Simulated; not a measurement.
Series [CuL2]+: revPBE-D4/def2-TZVP single points on relaxed structures, gas phase. Names give formal oxidation states. The structures are stationary points that may keep the symmetry of their start.

```csv
species,atoms,state,geometry,HOMO (eV),LUMO (eV),gap (eV),point group (within 0.1 Å)
[Cu(N2)2]+ (CuN4⁺),5,singlet,PBE-D4/def2-SVP,-12.90,-8.68,4.22,D∞h
[Cu(CO)2]+ (CuC2O2⁺),5,singlet,B3LYP-D4/def2-SVP,-12.81,-8.81,3.99,D∞h
[Cu(H2O)2]+ (CuO2H4⁺),7,singlet,PBE0-D4/def2-TZVP,-10.61,-6.76,3.85,–
[Cu(NH3)2]+ (CuN2H6⁺),9,singlet,PBE0-D4/def2-TZVP,-10.25,-5.69,4.56,–
[Cu(PH3)2]+ (CuP2H6⁺),9,singlet,PBE-D4/def2-SVP,-10.91,-6.13,4.78,D3
```

The gap (eV) runs from 3.85 ([Cu(H2O)2]+) to 4.78 ([Cu(PH3)2]+).

Time and hardware: 15 of the runs behind this took 0.9 to 18 s of wall time each (median 2.3 s), on 2 to 4 threads of various Arm Neoverse and Intel Xeon processors. Shared hosts; development build.
